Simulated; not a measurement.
Problem. Excited configurations of Pa3+: one electron is placed in a higher orbital outside [Rn] 5f1. The ground configuration is [Rn] 5f2. All-electron calculation, scalar-relativistic Kohn-Sham, r2SCAN, spin-polarised, spherical densities, finite nucleus; open shells are filled with parallel spins first (spin-orbit coupling, left out, can overturn this in heavy ions); meta-GGA in the generalised Kohn-Sham scheme; Fermi nuclear charge, rms radius 5.6995 fm. Program: a radial shooting solver on a logarithmic mesh with Libxc functionals. Excitation = E - E(ground); binding = E(ion) - E, where the ion is the core of charge +4; n* = 4/sqrt(2 binding) in atomic units, and the quantum defect is n - n*.

outer orbital  excitation (eV)  binding (eV)     n*  quantum defect  eigenvalue (eV)  <r> (bohr)
6d                       3.455        27.549  2.811           3.189          -23.498       2.493
6f                      18.014        12.991  4.094           1.906          -11.100       4.813
7s                       4.732        26.272  2.879           4.121          -23.695       3.256
7p                      10.745        20.260  3.278           3.722          -18.163       3.985
7f                      22.539         8.466  5.071           1.929           -7.426       8.270

Estimate the row for 7d.

Solution. excitation (eV) 16.958; binding (eV) 14.047; n* 3.937; quantum defect 3.063; eigenvalue (eV) -12.408; <r> (bohr) 5.306. The Delta-SCF ionisation energy is 31.005 eV (NIST Atomic Spectra Database: 30.9 eV, semi-empirical). Self-interaction in the functional shifts the binding energies and quantum defects, so they are the method's values and not measured ones. Open shells are spherical and high-spin; term and fine-structure splittings are not resolved. Spin-orbit splitting is averaged out at the scalar-relativistic level.

Time and hardware: 8 timed runs behind this took 0.28 to 0.37 s of wall time each (median 0.29 s), on one thread (processor not recorded).
